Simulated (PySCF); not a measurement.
## Electron correlation in At²⁺ (astatine, charge +2)

[Xe] 4f14 5d10 6s2 6p3, high-spin 4S determinant. Computed with PySCF 2.14 in aug-cc-pwCVTZ-DK3, with the spin-free X2C one-electron Hamiltonian (Gaussian nucleus). Frozen: [Xe] 4f14 5d10; 5 electrons correlated.

MP2 pair energies summed by pair of shells (mhartree):

```csv
pair,energy,share (%)
6s-6p,-37.40,65.9
6p-6p,-12.09,21.3
6s-6s,-7.23,12.8
```

Total MP2 correlation energy: -56.72 mhartree.

Same-spin part -15.15 and opposite-spin part -41.57 mhartree; SCS-MP2 scales them by 1/3 and 6/5 to -54.94 mhartree.

Spin-orbit coupling is strong in this species, so the high-spin LS determinant is a model state.
